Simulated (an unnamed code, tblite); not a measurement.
Cost and result up the ladder for Ni(bpy)I2 (C₁₀H₈I₂N₂Ni) (23 atoms). Total charge 0; singlet. Geometry: PBE-D4/def2-SVP.

| atom | x (Å) | y (Å) | z (Å) |
| --- | --- | --- | --- |
| Ni1 | -0.367 | 1.588 | -1.509 |
| N2 | -1.029 | -0.158 | -1.086 |
| C3 | -1.920 | -0.884 | -1.803 |
| C4 | -2.244 | -2.205 | -1.487 |
| C5 | -1.633 | -2.819 | -0.382 |
| C6 | -0.705 | -2.081 | 0.358 |
| C7 | -0.412 | -0.760 | -0.019 |
| C8 | 0.564 | 0.099 | 0.647 |
| C9 | 1.237 | -0.227 | 1.837 |
| C10 | 2.124 | 0.694 | 2.401 |
| C11 | 2.309 | 1.925 | 1.752 |
| C12 | 1.620 | 2.185 | 0.566 |
| N13 | 0.767 | 1.294 | 0.006 |
| H14 | -2.395 | -0.347 | -2.640 |
| H15 | -2.976 | -2.739 | -2.109 |
| H16 | -1.871 | -3.856 | -0.105 |
| H17 | -0.194 | -2.529 | 1.221 |
| H18 | 1.053 | -1.196 | 2.320 |
| H19 | 2.656 | 0.459 | 3.335 |
| H20 | 2.989 | 2.689 | 2.153 |
| H21 | 1.755 | 3.121 | 0.002 |
| I22 | 0.973 | 3.467 | -2.505 |
| I23 | -2.303 | 2.281 | -2.954 |

The unnamed code on 2 threads of AMD EPYC 7R13 on a shared host and a share (18 GiB) of an NVIDIA H100 80GB HBM3; xTB runs through tblite. Times are rough, summed over both states, and most runs start from the orbitals of an earlier one. No level here is sound enough to serve as a yardstick. The other state is a doublet.

In the def2 sets I takes a core potential; there is no spin–orbit coupling. The xTB rows come from tblite. Single mean-field runs in def2-TZVP are fitted with def2-universal-jkfit. HOMO above LUMO, or a gap near zero within one spin, warns that the state may not be the lowest or that an electron is smeared out. The order of the spin states hangs on the level: the triplet lies 0.64 eV below the singlet at PBE0-D4/def2-TZVP, but 0.15 eV above it at PBE-D4/def2-TZVP.

Run but left out: BLYP-D4/def2-TZVP (charge +1 doublet: an occupied level 0.01 eV above an empty one); PBE0-D4/def2-TZVP, LC-ωPBE/def2-TZVP, ωB97M-V/def2-TZVP (charge +1 doublet: ⟨S²⟩ 1.42 to 1.46, where a pure state has 0.75).

Raw xTB energies of ions are shifted by several eV.

| level | functions | wall time | vertical IE (eV) | remarks |
| --- | --- | --- | --- | --- |
| GFN2-xTB | 83 | – | 12.34 | – |
| GFN1-xTB | 91 | – | 12.08 | – |
| r2SCAN-D4/def2-TZVP (with forces) | 565 | 28 s | 6.95 | restricted SCF unstable in HF (singlet), spin-contaminated (⟨S²⟩ 0.93) (+1 doublet) |
| PBE-D4/def2-TZVP | 565 | 33 s | 6.91 | gap within one spin near zero (+1 doublet), restricted SCF unstable in HF (singlet) |
